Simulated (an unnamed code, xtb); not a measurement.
One start relaxed at several levels (xtb for GFN2-xTB, else the unnamed code in def2-TZVP with def2 ECPs; the unnamed code runs restricted): HfCl4, start shape: square planar.

```xyz
5

Hf     0.0000     0.0000     0.0000
Cl    -0.1434     1.9994    -1.8353
Cl    -2.5808     0.4682     0.7118
Cl     0.1434    -1.9994     1.8353
Cl     2.5808    -0.4682    -0.7118
```
Charge 0, spin multiplicity 1.

The start has about D4h symmetry, which a relaxation tends to keep; saddle points are then followed down their imaginary modes, and whether a run stops on one can hang on numerical noise. Bonds are judged by distance (1.2 times the sum of covalent radii, 1.32 for bridging hydrogen, 1.5 where pieces are held stiffly; atoms across a flat four-ring of two O, N, S or halogen bridges, and doubly bridged s-block atoms, are not joined).

```tsv
level	first stationary point	lowering from it (kcal/mol)	final structure	point group	Cl–Hf bonds (Å)	lowest mode (cm⁻¹)	rough cost (core-s, shared machine)
GFN2-xTB	minimum	0.0	same bonds, square planar	D4h	2.336	37	-
PBE	first-order saddle, 109i cm⁻¹	50.7	same bonds, tetrahedral	Td	2.331	98	200
PBE0	first-order saddle, 109i cm⁻¹	51.0	same bonds, tetrahedral	Td	2.319	99	300
```

Spin–orbit coupling is left out, which matters for heavy atoms.
GFN2-xTB: Another start of this set ends 1.49 kcal/mol lower at this level (tetrahedral; that end against this one: Cl–Hf 2.24 against 2.34 Å; sorted bond angles differing by up to 71°; Td).
